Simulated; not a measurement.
## Reading a saddle point

A first-order saddle point of CH5AlClNO, closed shell, PBE0-D4/def2-TZVP, with one imaginary mode of 1208i cm⁻¹:

| atom | x (Å) | y (Å) | z (Å) |
| --- | --- | --- | --- |
| Al1 | -1.0601 | 1.0954 | 0.7353 |
| N2 | 0.3602 | 0.3242 | -0.2966 |
| C3 | 0.6967 | -1.0973 | -0.2735 |
| O4 | -1.8720 | 1.2309 | -0.6845 |
| H5 | -0.6068 | 0.6454 | -0.9614 |
| Cl6 | -1.0058 | 1.3415 | 2.7976 |
| H7 | 1.1730 | 0.8909 | -0.5068 |
| H8 | -0.2221 | -1.6810 | -0.1870 |
| H9 | 1.3406 | -1.3487 | 0.5728 |
| H10 | 1.1963 | -1.4013 | -1.1960 |

Basis: def2-TZVPP and def2-QZVPP; cores frozen in the correlated methods. Extrapolation: Hartree–Fock as exp(−7.88 √X), correlation as X^−2.97.

Question: Which contacts change along the imaginary mode, and what lies on either side? (Judge from chemistry; the calculation decides.)

Answer: The calculation gives: The step is CH₅AlClNO ([CH3][NH][Al]([OH])[Cl]) → CH₅N ([CH3][NH2]) + AlClO (still joined by a long Al–N bond), with the molecules in contact on both sides. Shortening one way: N2–H5; lengthening the same way: Al1–N2, O4–H5.
```csv
pair,one side (Å),saddle (Å),other side (Å)
N2–H5,3.30,1.22,1.02
Al1–N2,1.76,1.92,2.00
O4–H5,0.95,1.42,2.71
```

Question: Which side is lower, and how far does the saddle lie above each? (Judge from chemistry; the value comes from the calculation.)

Answer: By the calculation: The side with Al1–N2, O4–H5 short is lower by 1.817 eV; the saddle lies 2.279 eV above it and 0.461 eV above the other (CCSD(T) at an estimated basis limit (MP2 extrapolated from triple and quadruple zeta, plus CCSD(T) − MP2 in triple zeta); electronic energies).

T1 diagnostic: at most 0.019.

Labels in which every atom is bracketed show which atoms are joined, not bond orders.

For scale, one of the runs: CCSD(T)/def2-TZVPP, 247 basis functions, launched by `dft run in.yaml --threads 4 --pin off --events-out ev --progress --plain --max-ram 9574MiB`. The run took 4.3 min on 4 CPU threads of an AMD EPYC (shared host), with 5 GiB of host memory at its peak.
